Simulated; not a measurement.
**Molecular dynamics of CH$_{6}$BFO**

input.yaml

```yaml
crystal:
  periodic: [false, false, false]
  atoms:
    - { symbol: B, position_ang: [0.052684, -0.295227, -0.026522] }
    - { symbol: H, position_ang: [-0.045857, -0.307719, 1.200409] }
    - { symbol: C, position_ang: [1.422069, -0.09088, -0.765119] }
    - { symbol: H, position_ang: [1.665728, -0.978794, -1.377667] }
    - { symbol: H, position_ang: [1.350908, 0.760883, -1.46514] }
    - { symbol: H, position_ang: [2.267368, 0.097562, -0.084733] }
    - { symbol: O, position_ang: [-1.066939, -0.570206, -0.758858] }
    - { symbol: H, position_ang: [-1.852528, -0.68322, -0.190729] }
    - { symbol: F, position_ang: [-0.123276, 2.200484, 0.764057] }
    - { symbol: H, position_ang: [-0.003355, 1.422518, 1.297401] }
basis:
  gaussian: { orbitals: "6-31G*" }
hamiltonian:
  xc: pbe
  dispersion: d4
md:
  timestep: 0.5
  n_steps: 200
  ensemble: nve
  temperature: 300.0
  initial_velocities: maxwell_boltzmann
  seed: 7620
```

Run as:

```bash
$ dft run input.yaml --threads 1 --pin off --max-ram 2048MiB --backend cpu --events-out ev --progress --plain --runs-dir out
```

It starts at the highest image of a converged band, a first-order saddle point between two minima.

Output, in part (step lines, the closing report, with atoms numbered from 0):

```
md step     0: t =     0.00 fs  T =   300.0 K  F+E_penalty+E_count = -6568.15248012 eV  E_kin = 0.310224 eV  conserved = -6567.84225613 eV  (25 SCF iters)
[... lines left out ...]
Total energy: -6568.08547831 eV, -241.3726893198 hartree
Atom 0 at    -0.030680    -0.423000    -0.083168 Å, force     0.675341     0.337419     0.710866 eV/Å
Atom 1 at    -0.116530    -0.550043     1.132250 Å, force    -0.064579    -0.064134     0.088607 eV/Å
Atom 2 at     1.330887     0.048334    -0.702794 Å, force    -0.772824    -0.170475     0.040652 eV/Å
Atom 3 at     2.066861    -0.743259    -0.618175 Å, force     0.470969    -0.652889    -0.018319 eV/Å
Atom 4 at     1.206621     0.300590    -1.756140 Å, force     0.177915     0.274601    -0.357898 eV/Å
Atom 5 at     1.737718     0.875781    -0.122853 Å, force     0.107488     0.496796    -0.026508 eV/Å
Atom 6 at    -1.112607    -0.699069    -0.838405 Å, force    -0.506167    -0.384703    -0.467731 eV/Å
Atom 7 at    -1.832208    -1.089771    -0.302634 Å, force     0.007683     0.204682    -0.050331 eV/Å
Atom 8 at     0.027653     2.293437     0.808699 Å, force    -0.068732     0.028427     0.039040 eV/Å
Atom 9 at     0.180499     1.522736     1.333098 Å, force    -0.027095    -0.069725     0.041622 eV/Å
Dipole moment:    -0.118981    -0.389675     0.288399 e Å
```

The steps, from the saved trajectory:

```json
{"time (fs)": "0", "T (K)": "300", "potential energy less start (eV)": "0.000", "conserved less start (meV/atom)": "0.00"}
{"time (fs)": "3", "T (K)": "171", "potential energy less start (eV)": "0.136", "conserved less start (meV/atom)": "0.21"}
{"time (fs)": "6", "T (K)": "149", "potential energy less start (eV)": "0.157", "conserved less start (meV/atom)": "0.12"}
{"time (fs)": "9", "T (K)": "139", "potential energy less start (eV)": "0.168", "conserved less start (meV/atom)": "0.12"}
{"time (fs)": "12", "T (K)": "179", "potential energy less start (eV)": "0.127", "conserved less start (meV/atom)": "0.14"}
{"time (fs)": "15", "T (K)": "160", "potential energy less start (eV)": "0.147", "conserved less start (meV/atom)": "0.15"}
{"time (fs)": "18", "T (K)": "162", "potential energy less start (eV)": "0.144", "conserved less start (meV/atom)": "0.05"}
{"time (fs)": "21", "T (K)": "102", "potential energy less start (eV)": "0.206", "conserved less start (meV/atom)": "0.18"}
{"time (fs)": "24", "T (K)": "133", "potential energy less start (eV)": "0.174", "conserved less start (meV/atom)": "0.16"}
{"time (fs)": "27", "T (K)": "196", "potential energy less start (eV)": "0.108", "conserved less start (meV/atom)": "0.05"}
{"time (fs)": "30", "T (K)": "145", "potential energy less start (eV)": "0.162", "conserved less start (meV/atom)": "0.18"}
{"time (fs)": "33", "T (K)": "161", "potential energy less start (eV)": "0.145", "conserved less start (meV/atom)": "0.10"}
{"time (fs)": "36", "T (K)": "136", "potential energy less start (eV)": "0.171", "conserved less start (meV/atom)": "0.11"}
{"time (fs)": "39", "T (K)": "160", "potential energy less start (eV)": "0.146", "conserved less start (meV/atom)": "0.12"}
{"time (fs)": "42", "T (K)": "157", "potential energy less start (eV)": "0.149", "conserved less start (meV/atom)": "0.17"}
{"time (fs)": "45", "T (K)": "208", "potential energy less start (eV)": "0.096", "conserved less start (meV/atom)": "0.04"}
{"time (fs)": "48", "T (K)": "98", "potential energy less start (eV)": "0.211", "conserved less start (meV/atom)": "0.20"}
{"time (fs)": "51", "T (K)": "136", "potential energy less start (eV)": "0.170", "conserved less start (meV/atom)": "0.09"}
{"time (fs)": "54", "T (K)": "150", "potential energy less start (eV)": "0.157", "conserved less start (meV/atom)": "0.13"}
{"time (fs)": "57", "T (K)": "191", "potential energy less start (eV)": "0.113", "conserved less start (meV/atom)": "0.12"}
{"time (fs)": "60", "T (K)": "147", "potential energy less start (eV)": "0.159", "conserved less start (meV/atom)": "0.13"}
{"time (fs)": "63", "T (K)": "126", "potential energy less start (eV)": "0.181", "conserved less start (meV/atom)": "0.11"}
{"time (fs)": "66", "T (K)": "122", "potential energy less start (eV)": "0.186", "conserved less start (meV/atom)": "0.16"}
{"time (fs)": "69", "T (K)": "189", "potential energy less start (eV)": "0.116", "conserved less start (meV/atom)": "0.09"}
{"time (fs)": "72", "T (K)": "181", "potential energy less start (eV)": "0.124", "conserved less start (meV/atom)": "0.11"}
{"time (fs)": "75", "T (K)": "87", "potential energy less start (eV)": "0.222", "conserved less start (meV/atom)": "0.20"}
{"time (fs)": "78", "T (K)": "131", "potential energy less start (eV)": "0.175", "conserved less start (meV/atom)": "0.05"}
{"time (fs)": "81", "T (K)": "133", "potential energy less start (eV)": "0.174", "conserved less start (meV/atom)": "0.15"}
{"time (fs)": "84", "T (K)": "192", "potential energy less start (eV)": "0.113", "conserved less start (meV/atom)": "0.13"}
{"time (fs)": "87", "T (K)": "172", "potential energy less start (eV)": "0.134", "conserved less start (meV/atom)": "0.12"}
{"time (fs)": "90", "T (K)": "169", "potential energy less start (eV)": "0.136", "conserved less start (meV/atom)": "0.08"}
{"time (fs)": "93", "T (K)": "96", "potential energy less start (eV)": "0.213", "conserved less start (meV/atom)": "0.24"}
{"time (fs)": "96", "T (K)": "216", "potential energy less start (eV)": "0.087", "conserved less start (meV/atom)": "0.02"}
{"time (fs)": "99", "T (K)": "194", "potential energy less start (eV)": "0.111", "conserved less start (meV/atom)": "0.14"}
```

All steps were run. The conserved energy stayed within 0.25 meV per atom of its start (net change 0.032 meV per atom), so the integration is sound. A run of 0.1 ps of so small a system gives no equilibrium averages. The orbitals stay closed-shell, which can raise the energy where a bond breaks towards radicals; this wasn't checked here.

Between its relaxed ends the band would form B1–F9, H2–H10 and break B1–H2, F9–H10. These pairs go: B1–F9 2.62 → 2.86 Å, H2–H10 1.73 → 2.10 Å, B1–H2 1.23 → 1.23 Å, F9–H10 0.95 → 0.94 Å. In the last frame they stand as before the step (other bonds may differ from the relaxed reactants and products). It ends as CH5BO + FH. Pairs count as bonded within 1.25 times the sum of covalent radii (0.12 Å more for H–H).

Last frame:

```xyz
10
Properties=species:S:1:pos:R:3
B -0.031 -0.423 -0.083
H -0.117 -0.550 1.132
C 1.331 0.048 -0.703
H 2.067 -0.743 -0.618
H 1.207 0.301 -1.756
H 1.738 0.876 -0.123
O -1.113 -0.699 -0.838
H -1.832 -1.090 -0.303
F 0.028 2.293 0.809
H 0.180 1.523 1.333
```

The run took 5.8 min on 1 thread of Arm Neoverse V2 (shared host), peak memory 0.12 GiB.
